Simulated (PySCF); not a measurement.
Job file and geometry (Å, from GFN2-xTB) of an NMR shielding run on SMILES O=[C](O)[Ge@@H]1[CH2]COC[S]1, C$_{4}$H$_{8}$GeO$_{3}$S, GIAO PBE0/pcSseg-1 NMR shielding, non-relativistic, gas phase (PySCF); density fitting, a coarse starting grid and PySCF grid level 2 are the driver's defaults:

```
$ OMP_NUM_THREADS=1 python probes_run.py task.json out

{"job": {"kind": "nmr", "xc": "PBE0", "basis": "pcSseg-1"}, "charge": 0, "multiplicity": 1}
O      3.481967     0.102501     0.627894
C      2.348709     0.253099     0.279130
O      1.989752     0.938597    -0.807779
Ge     0.703820    -0.462167     1.205833
C     -0.431739    -1.526198    -0.057852
C     -1.234406    -0.602937    -0.972390
O     -2.098560     0.263638    -0.263411
C     -1.519015     1.396965     0.255908
S     -0.637129     1.173360     1.879389
H      2.762597     1.313555    -1.268660
H      1.147847    -1.259781     2.416218
H     -1.119942    -2.131190     0.532718
H      0.178085    -2.192584    -0.665851
H     -1.893011    -1.193706    -1.616900
H     -0.556460    -0.012876    -1.607466
H     -0.807324     1.857395    -0.439417
H     -2.322190     2.094359     0.492726
```

Problem. Write the output of this run.

Solution. 
```
coarse grid: 69768 points
cycle   1  E = -2856.7916001851  dE =  7.504e-01  |g| = 1.338e+00  |ddm| = 3.937e+00
cycle   2  E = -2856.2974108459  dE =  4.942e-01  |g| = 2.087e+00  |ddm| = 2.110e+00
cycle   3  E = -2856.9976617094  dE = -7.003e-01  |g| = 4.552e-01  |ddm| = 1.583e+00
cycle   4  E = -2857.0325673537  dE = -3.491e-02  |g| = 1.364e-01  |ddm| = 3.221e-01
cycle   5  E = -2857.0354356436  dE = -2.868e-03  |g| = 3.724e-02  |ddm| = 9.637e-02
cycle   6  E = -2857.0356862275  dE = -2.506e-04  |g| = 9.360e-03  |ddm| = 3.232e-02
cycle   7  E = -2857.0356997806  dE = -1.355e-05  |g| = 2.357e-03  |ddm| = 8.066e-03
cycle   8  E = -2857.0357009190  dE = -1.138e-06  |g| = 7.538e-04  |ddm| = 2.725e-03
final grid: 146216 points
cycle   9  E = -2857.0357684937  dE =  8.452e-08  |g| = 1.248e-03  |ddm| = 2.633e-03
cycle  10  E = -2857.0357677948  dE =  6.989e-07  |g| = 2.306e-03  |ddm| = 2.479e-03
cycle  11  E = -2857.0357687854  dE = -9.906e-07  |g| = 2.576e-04  |ddm| = 1.562e-03
cycle  12  E = -2857.0357687977  dE = -1.229e-08  |g| = 3.034e-05  |ddm| = 1.794e-04
cycle  13  E = -2857.0357687979  dE = -1.742e-10  |g| = 6.752e-06  |ddm| = 2.980e-05
converged SCF energy = -2857.0357687979

GIAO shielding tensors (ppm)
atom      isotropic    diamagn.    paramagn.     s11        s22        s33       span
  0 O     -157.824     400.349    -558.173   -443.550   -237.775    207.855    651.405
  1 C        5.014     252.008    -246.994   -100.287     45.461     69.868    170.155
  2 O      106.548     393.342    -286.794    -44.135    129.707    234.073    278.209
  3 Ge    1413.987    2754.119   -1340.132   1361.114   1420.186   1460.661     99.547
  4 C      170.783     250.896     -80.113    158.312    167.026    187.011     28.699
  5 C      113.471     245.969    -132.499     85.609     91.849    162.954     77.345
  6 O      273.708     394.182    -120.474    198.407    285.462    337.255    138.848
  7 C      111.132     246.353    -135.221     73.298    100.621    159.477     86.179
  8 S      597.008    1056.301    -459.293    375.048    627.867    788.109    413.061
  9 H       25.083      29.178      -4.095     18.616     22.329     34.303     15.687
 10 H       26.567      27.805      -1.238     19.519     21.321     38.861     19.342
 11 H       30.151      29.813       0.337     26.118     27.554     36.780     10.663
 12 H       30.879      30.518       0.360     26.694     28.097     37.846     11.151
 13 H       27.101      28.570      -1.469     21.524     26.657     33.123     11.599
 14 H       27.515      30.726      -3.211     23.772     27.300     31.474      7.702
 15 H       26.413      29.817      -3.404     20.954     26.377     31.909     10.955
 16 H       26.520      28.045      -1.525     20.425     26.187     32.949     12.524
```

Relativistic effects, spin–orbit coupling among them, are left out; they matter for Ge and for the light atoms bonded to it.

Size and cost of the density-fitted run: 224 basis functions, 110 s wall time on 1 thread of an Arm Neoverse N1, shared host; peak memory 1.1 GiB.
